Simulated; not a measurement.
Values are calculated unless marked as measured or tabulated.
Coulomb parameter of the 5f shell of neutral curium in the model configuration [Rn] 5f5.5 6d1 7s2 7p1.5, as a second difference U = [E(n + 0.5) + E(n - 0.5) - 2 E(n)] / (0.5)^2 with all orbitals relaxed. "Bare": the charge of the atom changes with n. "Screened": the 7p shell takes up the change at fixed total charge, which measures U(5f,5f) + U(7p,7p) - 2 U(5f,7p). Code: a radial shooting solver on a logarithmic mesh with Libxc functionals. Model: scalar-relativistic Kohn-Sham, SCAN, spin-unpolarised, spherical densities, finite nucleus; meta-GGA in the generalised Kohn-Sham scheme; Fermi nuclear charge, rms radius 5.8153 fm.

case,configuration,E - E(n) (eV)
start,[Rn] 5f5.5 6d1 7s2 7p1.5,0.000
bare +0.5,[Rn] 5f6 6d1 7s2 7p1.5,-7.046
bare -0.5,[Rn] 5f5 6d1 7s2 7p1.5,10.012
screened +0.5,[Rn] 5f6 6d1 7s2 7p1,-6.483
screened -0.5,[Rn] 5f5 6d1 7s2 7p2,8.036

U(bare) = 11.863 eV, U(screened by 7p) = 6.214 eV, against the Slater integral F0(5f,5f) = 21.523 eV with frozen orbitals. The step up makes a negative ion, whose loosely bound charge lowers the bare value.

Time and hardware: 5 timed runs behind this took 0.22 to 0.23 s of wall time each (median 0.23 s), on one thread (processor not recorded).
